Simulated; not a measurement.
## Molecular dynamics of BrH5Sn

input.yaml

```yaml
crystal:
  periodic: [false, false, false]
  atoms:
    - { symbol: Sn, position_ang: [-0.102753, 0.0, -0.156256] }
    - { symbol: H, position_ang: [-0.09359, -1.0e-06, 1.81225] }
    - { symbol: H, position_ang: [1.608778, 1.0e-06, -0.049644] }
    - { symbol: H, position_ang: [-0.670094, 1.478237, -0.723372] }
    - { symbol: H, position_ang: [-0.670093, -1.478238, -0.723371] }
    - { symbol: Br, position_ang: [-2.851572, 2.0e-06, 1.42374] }
    - { symbol: H, position_ang: [-0.972375, -1.0e-06, 1.824751] }
basis:
  gaussian: { orbitals: def2-SVP }
hamiltonian:
  xc: hf
md:
  timestep: 0.5
  n_steps: 200
  ensemble: nve
  temperature: 100.0
  initial_velocities: maxwell_boltzmann
  seed: 3705
```

Command:

```bash
$ dft run input.yaml --threads 1 --pin off --max-ram 2048MiB --backend cpu --events-out ev --progress --plain --runs-dir out
```

It starts at the highest image of a converged band. Of that band: Neighbouring images differ by up to 1.4 eV, so the band resolves the path poorly. A vibrational analysis at the climbing image gives one clearly imaginary mode, 924i cm⁻¹: a first-order saddle point.

Output, in part (one step line in 7, the closing report, with atoms numbered from 0):

```
md step     0: t =     0.00 fs  T =   100.0 K  F+E_penalty+E_count = -75872.27479666 eV  E_kin = 0.064630 eV  conserved = -75872.21016666 eV  (34 SCF iters)
md step     7: t =     3.50 fs  T =    61.5 K  F+E_penalty+E_count = -75872.24978334 eV  E_kin = 0.039759 eV  conserved = -75872.21002413 eV  (25 SCF iters)
md step    14: t =     7.00 fs  T =    49.2 K  F+E_penalty+E_count = -75872.24190436 eV  E_kin = 0.031829 eV  conserved = -75872.21007530 eV  (24 SCF iters)
md step    21: t =    10.50 fs  T =    45.2 K  F+E_penalty+E_count = -75872.23923795 eV  E_kin = 0.029198 eV  conserved = -75872.21003960 eV  (24 SCF iters)
md step    28: t =    14.00 fs  T =    70.8 K  F+E_penalty+E_count = -75872.25582167 eV  E_kin = 0.045743 eV  conserved = -75872.21007856 eV  (26 SCF iters)
md step    35: t =    17.50 fs  T =    88.3 K  F+E_penalty+E_count = -75872.26717456 eV  E_kin = 0.057070 eV  conserved = -75872.21010474 eV  (32 SCF iters)
md step    42: t =    21.00 fs  T =    96.8 K  F+E_penalty+E_count = -75872.27240480 eV  E_kin = 0.062543 eV  conserved = -75872.20986141 eV  (32 SCF iters)
md step    49: t =    24.50 fs  T =   375.7 K  F+E_penalty+E_count = -75872.45227022 eV  E_kin = 0.242787 eV  conserved = -75872.20948316 eV  (34 SCF iters)
md step    56: t =    28.00 fs  T =   898.9 K  F+E_penalty+E_count = -75872.79594759 eV  E_kin = 0.580947 eV  conserved = -75872.21500031 eV  (29 SCF iters)
md step    63: t =    31.50 fs  T =  1049.0 K  F+E_penalty+E_count = -75872.89238357 eV  E_kin = 0.677961 eV  conserved = -75872.21442296 eV  (29 SCF iters)
md step    70: t =    35.00 fs  T =  1065.3 K  F+E_penalty+E_count = -75872.89861948 eV  E_kin = 0.688498 eV  conserved = -75872.21012113 eV  (30 SCF iters)
md step    77: t =    38.50 fs  T =  1418.2 K  F+E_penalty+E_count = -75873.12763961 eV  E_kin = 0.916595 eV  conserved = -75872.21104484 eV  (30 SCF iters)
md step    84: t =    42.00 fs  T =  1359.9 K  F+E_penalty+E_count = -75873.08609309 eV  E_kin = 0.878877 eV  conserved = -75872.20721604 eV  (29 SCF iters)
md step    91: t =    45.50 fs  T =  1923.9 K  F+E_penalty+E_count = -75873.45732798 eV  E_kin = 1.243387 eV  conserved = -75872.21394108 eV  (30 SCF iters)
md step    98: t =    49.00 fs  T =  1098.3 K  F+E_penalty+E_count = -75872.91826866 eV  E_kin = 0.709852 eV  conserved = -75872.20841638 eV  (26 SCF iters)
md step   105: t =    52.50 fs  T =  2065.2 K  F+E_penalty+E_count = -75873.55003545 eV  E_kin = 1.334752 eV  conserved = -75872.21528350 eV  (41 SCF iters)
md step   112: t =    56.00 fs  T =  1706.1 K  F+E_penalty+E_count = -75873.31353764 eV  E_kin = 1.102650 eV  conserved = -75872.21088728 eV  (38 SCF iters)
md step   119: t =    59.50 fs  T =  1616.3 K  F+E_penalty+E_count = -75873.25486481 eV  E_kin = 1.044603 eV  conserved = -75872.21026210 eV  (31 SCF iters)
md step   126: t =    63.00 fs  T =  1616.3 K  F+E_penalty+E_count = -75873.25494696 eV  E_kin = 1.044603 eV  conserved = -75872.21034372 eV  (30 SCF iters)
md step   133: t =    66.50 fs  T =  1848.8 K  F+E_penalty+E_count = -75873.40653993 eV  E_kin = 1.194906 eV  conserved = -75872.21163344 eV  (29 SCF iters)
md step   140: t =    70.00 fs  T =  2175.1 K  F+E_penalty+E_count = -75873.62092158 eV  E_kin = 1.405792 eV  conserved = -75872.21512989 eV  (29 SCF iters)
md step   147: t =    73.50 fs  T =  1285.4 K  F+E_penalty+E_count = -75873.03943471 eV  E_kin = 0.830726 eV  conserved = -75872.20870904 eV  (31 SCF iters)
md step   154: t =    77.00 fs  T =  2109.5 K  F+E_penalty+E_count = -75873.57644573 eV  E_kin = 1.363362 eV  conserved = -75872.21308357 eV  (31 SCF iters)
md step   161: t =    80.50 fs  T =  1746.3 K  F+E_penalty+E_count = -75873.33543256 eV  E_kin = 1.128634 eV  conserved = -75872.20679877 eV  (29 SCF iters)
md step   168: t =    84.00 fs  T =  1976.6 K  F+E_penalty+E_count = -75873.48917267 eV  E_kin = 1.277471 eV  conserved = -75872.21170183 eV  (32 SCF iters)
md step   175: t =    87.50 fs  T =  1590.7 K  F+E_penalty+E_count = -75873.23754207 eV  E_kin = 1.028101 eV  conserved = -75872.20944093 eV  (31 SCF iters)
md step   182: t =    91.00 fs  T =  2100.5 K  F+E_penalty+E_count = -75873.57207749 eV  E_kin = 1.357585 eV  conserved = -75872.21449258 eV  (29 SCF iters)
md step   189: t =    94.50 fs  T =  2300.9 K  F+E_penalty+E_count = -75873.70220695 eV  E_kin = 1.487071 eV  conserved = -75872.21513642 eV  (29 SCF iters)
md step   196: t =    98.00 fs  T =  1663.5 K  F+E_penalty+E_count = -75873.28410583 eV  E_kin = 1.075094 eV  conserved = -75872.20901211 eV  (32 SCF iters)
md step   200: t =   100.00 fs  T =  1707.6 K  F+E_penalty+E_count = -75873.31274966 eV  E_kin = 1.103653 eV  conserved = -75872.20909658 eV  (32 SCF iters)
Total energy: -75873.31274966 eV, -2788.2928147715 hartree
Atom 0 at     0.139949     0.000179    -0.276661 Å, force    -1.458112     0.163549    -0.861402 eV/Å
Atom 1 at     1.582933    -0.059218     0.430446 Å, force     1.690428    -0.014135     0.790771 eV/Å
Atom 2 at     0.292252    -0.022534    -1.969480 Å, force     0.122729    -0.088372    -0.250974 eV/Å
Atom 3 at    -0.629603     1.493725     0.058808 Å, force     0.018710    -0.154472     0.118387 eV/Å
Atom 4 at    -0.742372    -1.381237     0.191198 Å, force    -0.000360     0.062324    -0.029093 eV/Å
Atom 5 at    -3.178319    -0.001202     1.642752 Å, force    -2.202435     0.131877    -2.928219 eV/Å
Atom 6 at    -3.981919     0.043643     0.248461 Å, force     1.829040    -0.100771     3.160530 eV/Å
Dipole moment:    -0.147615    -0.006123    -0.120487 e Å
```

All steps were run. The conserved energy stayed within 0.8 meV per atom of its start (net change 0.15 meV per atom), so the integration is sound. The kinetic energy rose, since the run started high on the potential surface and went downhill. It ends in pieces (BrH + H4Sn), so much of that is their flight and rotation, not heat. A run of 0.1 ps of so small a system gives no equilibrium averages. The orbitals stay closed-shell, which can raise the energy where a bond breaks towards radicals; this wasn't checked here.

Between its relaxed ends the band would form Sn1–Br6, H2–H7 and break Sn1–H2, Br6–H7. These pairs go: Sn1–Br6 3.17 → 3.83 Å, H2–H7 0.88 → 5.57 Å, Sn1–H2 1.97 → 1.61 Å, Br6–H7 1.92 → 1.61 Å. In the last frame they stand as before the step (other bonds may differ from the relaxed reactants and products). It ends as BrH + H4Sn. Pairs count as bonded within 1.25 times the sum of covalent radii (0.12 Å more for H–H).

Last frame:

```xyz
7
Properties=species:S:1:pos:R:3
Sn 0.140 0.000 -0.277
H 1.583 -0.059 0.430
H 0.292 -0.022 -1.970
H -0.630 1.494 0.059
H -0.742 -1.381 0.191
Br -3.178 -0.001 1.643
H -3.982 0.044 0.248
```

Time of the run: 7 min on 1 thread of Arm Neoverse V1, with other jobs on the host, peak memory 0.17 GiB.
